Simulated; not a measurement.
Input:
A basis named .json is the Basis Set Exchange file of that set.

Input:
```yaml
crystal:
  periodic: [false, false, false]
  atoms:
    - {symbol: O, position_ang: [-0.09193863, -0.02710770, -0.06464349]}
    - {symbol: H, position_ang: [-0.07509175, -0.02177006, 0.94300683]}
    - {symbol: H, position_ang: [0.81060081, 0.23863167, -0.42585893]}
basis:
  gaussian:
    orbitals: def2-QZVPPD.json
    fitting: {mean_field: def2-universal-jkfit, correlation: def2-QZVPPD-RIFIT.json}
total_charge: 2
magnetization: {spin_polarized: true, initial_magnetization: 2}
correlation: {method: mp2, electrons: outside_noble_gas}
```

### Question
What final total energy does it print?

### Answer
-74.88992 Eh (RI-MP2/def2-QZVPPD). The basis has 132 functions.

This state (charge 2, triplet) is run at the relaxed geometry of the species with charge 1 and multiplicity 2.
